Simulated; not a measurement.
Results of a calculation; reference values are marked as such.
Ac XIV, 76 electrons, occupied as [Xe] 4f14 5d8.

Code: a radial shooting solver on a logarithmic mesh with Libxc functionals. Model: scalar-relativistic Kohn-Sham, r2SCAN, spin-polarised, spherical densities, finite nucleus; open shells are filled with parallel spins first (spin-orbit coupling, left out, can overturn this in heavy ions); meta-GGA in the generalised Kohn-Sham scheme; Fermi nuclear charge, rms radius 5.6697 fm.

Energy parts (eV):
part                       energy
total                  -697882.52
kinetic                 809475.35
electron-nucleus      -1741018.04
Hartree                 245576.81
exchange-correlation    -11916.64

Orbitals (lengths in bohr, moments of r in powers of bohr):
orbital  occ.  eigenvalue (eV)  <1/r>
1s down     1        -107326.5  115.7
1s up       1        -107326.5  115.7
2s up       1        -20021.24  27.27
2s down     1        -20020.64  27.27
2p up       3        -16852.57  23.16
2p down     3        -16852.07  23.16
3s up       1        -5163.156  10.09
3s down     1        -5163.039  10.09
3p up       3        -4272.268  8.919
3p down     3        -4272.106  8.919
3d up       5        -3456.246  8.297
3d down     5        -3455.857  8.296
4s up       1        -1446.073  4.384
4s down     1        -1445.629  4.382
4p up       3        -1153.207  3.893
4p down     3        -1152.851  3.892
4d up       5        -842.9348  3.515
4d down     5        -842.4832  3.514
4f up       7        -509.7919  3.163
4f down     7        -509.2430  3.165
5s up       1        -467.1390  1.958
5s down     1        -464.6985  1.965
5p up       3        -376.7083  1.717
5p down     3        -373.8735  1.721
5d up       5        -274.7836  1.463
5d down     3        -271.8082  1.464

The highest occupied level is 5d down at -271.81 eV. The density falls to 0.001 e/bohr^3 at r = 2.10 bohr. Spin moment in Bohr magnetons: 2. The electron density at the nucleus is 5.306e+06 e/bohr^3 (large components only).

Time and hardware: the calculation behind this needed 0.22 s of wall time on one thread (processor not recorded).
